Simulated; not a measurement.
The xenon ion Xe+, 53 electrons, occupied as [Kr] 4d8 5s2 5p5 4f2 (not the ground configuration).

Calculated with a radial shooting solver on a logarithmic mesh with Libxc functionals: scalar-relativistic Kohn-Sham, revPBE, spin-unpolarised, spherical densities, finite nucleus; Fermi nuclear charge, rms radius 4.7859 fm.

Energy parts (eV):
total: -202484.697
kinetic: 212933.474
electron-nucleus: -488754.065
Hartree: 78383.311
exchange-correlation: -5047.417

Orbitals (lengths in bohr, moments of r in powers of bohr; <r^-3> diverges for s and p1/2):
| orbital | occ. | eigenvalue (eV) | <r^-3> | <r> |
|---|---|---|---|---|
| 1s | 2 | -34403.86 | - | 0.02666 |
| 2s | 2 | -5381.979 | - | 0.1146 |
| 2p | 6 | -4832.430 | 6169 | 0.1003 |
| 3s | 2 | -1124.205 | - | 0.3061 |
| 3p | 6 | -946.7190 | 1193 | 0.3041 |
| 3d | 10 | -683.9711 | 164.5 | 0.2805 |
| 4s | 2 | -223.4972 | - | 0.7109 |
| 4p | 6 | -166.7093 | 244.3 | 0.7557 |
| 4d | 8 | -83.5518 | 26.79 | 0.8518 |
| 5s | 2 | -35.2992 | - | 1.733 |
| 5p | 5 | -21.8994 | 32.69 | 2.026 |
| 4f | 2 | -2.4562 | 1.240 | 2.863 |

The highest occupied level is 4f at -2.456 eV. The electron density at the nucleus is 2.809e+05 e/bohr^3 (large components only). The density falls to 0.001 e/bohr^3 at r = 4.27 bohr.

Cost: the calculation behind this needed 0.14 s of wall time on one thread (processor not recorded).
